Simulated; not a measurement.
Reactions of CH₇BGeO₂, SMILES `O[BH][GeH2][CH2]O`.

Gas-phase electronic energies from the program, PBE0-D4/def2-TZVP geometries. CCSD(T)/CBS is the MP2 limit (def2-TZVPP, def2-QZVPP) plus CCSD(T) − MP2 in def2-TZVPP, frozen cores. This one scheme is used for every species. DFT in def2-TZVPP. For Ga, Ge outer-core shells are correlated without core-valence functions, which leaves a few kJ/mol of doubt a bond. Scalar relativity is left out up to krypton. One conformer a species, not always the lowest. Close contacts that the SMILES don't draw, and that count in the energies: Ga···O 2.21 Å in `OB[NH][GaH2]`.

```tsv
reaction	MP2/CBS(def2) (kcal/mol)	ωB97M-V (kcal/mol)	ωB97X-V (kcal/mol)	CCSD/CBS(def2) (kcal/mol)
`O[BH][GeH2][CH2]O` + NH₃ → `NBO` + `O[CH2][GeH3]`	-31.2	-32.2	-31.6	-31.0
`O[BH][GeH2][CH2]O` + `OBS` → `O[BH][GeH3]` + `OBSCO`	1.6	1.0	0.8	2.0
`O[BH][GeH2][CH2]O` + `FBO[SiH3]` → `OCB(F)O[SiH3]` + `O[BH][GeH3]`	-7.1	-9.7	-9.4	-8.4
`O[BH][GeH2][CH2]O` + `CBN` → `CBBO` + `[NH2][GeH2][CH2]O`	35.7	35.6	34.4	35.4
`O[BH][GeH2][CH2]O` + `NC(=O)[SiH3]` → `O=C([SiH3])BO` + `[NH2][GeH2][CH2]O`	3.3	3.9	4.9	3.2
`O[BH][GeH2][CH2]O` + `[NH2][AlH2]` → `OB[NH][AlH2]` + `O[CH2][GeH3]`	-28.3	-28.7	-28.1	-27.8
`O[BH][GeH2][CH2]O` + `NC[SiH3]` → `[NH2][GeH2][CH2]O` + `OBC[SiH3]`	-35.7	-33.8	-32.7	-32.9
`O[BH][GeH2][CH2]O` + `[SiH3]S` → `OBS` + `O[CH2][GeH2][SiH3]`	-11.4	-11.7	-11.8	-11.1
`O[BH][GeH2][CH2]O` + `[NH2][GaH2]` → `OB[NH][GaH2]` + `O[CH2][GeH3]`	-27.7	-28.6	-27.7	-27.1
`O[BH][GeH2][CH2]O` + `N[SiH3]` → `OBN[SiH3]` + `O[CH2][GeH3]`	-32.4	-32.7	-32.1	-32.0
```

Task: Give the CCSD(T)/CBS values in the same order. (Estimate.)

Result: the program gave: -30.3, 1.7, -8.0, 35.5, 3.0, -27.5, -33.2, -11.4, -26.8, -31.6 kcal/mol.

Largest T1 diagnostic: 0.016, for `NC(=O)[SiH3]`.

Wall-clock times of runs on species here (4 to 12 atoms): PBE0-D4/def2-TZVPP single point (24 runs), 0.45 to 4.9 s each; wB97M-V/def2-TZVPP single point (24 runs), 1.4 to 18 s each; PBE0-D4/def2-TZVP relaxation (24 runs), 2.3 s to 3.3 min each; PBE0-D4/def2-TZVP vibrational analysis (18 runs), 7.5 s to 3.4 min each. They ran on 2 to 4 threads of various AMD EPYC, Arm Neoverse and Intel Xeon processors (where recorded). Some hosts were shared with other jobs. The program was a development build.
